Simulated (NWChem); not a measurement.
Molecule: CH7BS; SMILES of its parts BC.S

```xyz
10

B     -0.7734    -0.7091     0.0000
H     -1.4485    -0.6160     1.0159
H     -1.4485    -0.6160    -1.0159
C      0.4065    -1.7881     0.0000
H      1.0544    -1.7409    -0.8925
H     -0.0463    -2.7947     0.0000
H      1.0544    -1.7409     0.8925
S     -0.0043     1.1706     0.0000
H      0.9327     1.1220     0.9773
H      0.9327     1.1220    -0.9773
```
Atoms are numbered in this order, from 1.

Results from NWChem. Pople sets run with spherical d functions. The geometry was optimised at PBE0/def2-SVP. Atomic charges in e: unrestrained fits to the electrostatic potential beside Mulliken populations; buried atoms are poorly determined by the fit.

For level B3LYP/def2-SVP:

| Quantity | Result |
|---|---|
| ESP B1 | 0.30 |
| Mulliken B1 | -0.17 |
| ESP C4 | -0.26 |
| Mulliken C4 | -0.02 |
| Mulliken S8 | 0.15 |

Q: What are these values for level Hartree-Fock/6-31G*?

A: 
| Item | Result |
|---|---|
| ESP B1 | 0.50 |
| Mulliken B1 | 0.07 |
| ESP C4 | -0.38 |
| Mulliken C4 | -0.64 |
| Mulliken S8 | -0.02 |
